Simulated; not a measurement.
Input (PBE0/STO-3G):

Input:
```yaml
crystal:
  periodic: [false, false, false]
  atoms:
    - {symbol: F, position_ang: [1.61414177, -0.75939650, -0.00912198]}
    - {symbol: C, position_ang: [0.70663291, 0.38027081, -0.03316302]}
    - {symbol: C, position_ang: [-0.52663378, -0.12917789, 0.01840335]}
    - {symbol: F, position_ang: [-1.63954444, 0.72176293, 0.01129491]}
    - {symbol: H, position_ang: [-0.85137075, -1.16785533, 0.06900167]}
basis:
  gaussian:
    orbitals: STO-3G
hamiltonian:
  xc: {name: PBE0}
total_charge: -1
```

End of the output:

```
integrals: 0.01 GiB planned
298 factors; integrals over basis functions are off by at most 3.5e-5 eV
mean field: 0.07 GiB planned
mean field evaluation 1: about -7404.0829 eV, gradient 2.3e1 eV
mean field evaluation 2: about -7402.8195 eV, gradient 3.1e1 eV
mean field evaluation 4: about -7405.8010 eV, gradient 1.2e0 eV
mean field evaluation 8: about -7405.7933 eV, gradient 5.9e-3 eV
mean field -7405.79331962 eV, -272.1578846692 hartree, gradient 1.4e-5 eV, S^2 0.000000; 0 other end points of the search recorded, 0 dependent functions left out
reference -7405.79332709 eV, -272.1578849434 hartree; 16, 16 occupied and 5, 5 virtual orbitals, 298 factors
Total energy: -7405.79332709 eV, -272.1578849434 hartree
```
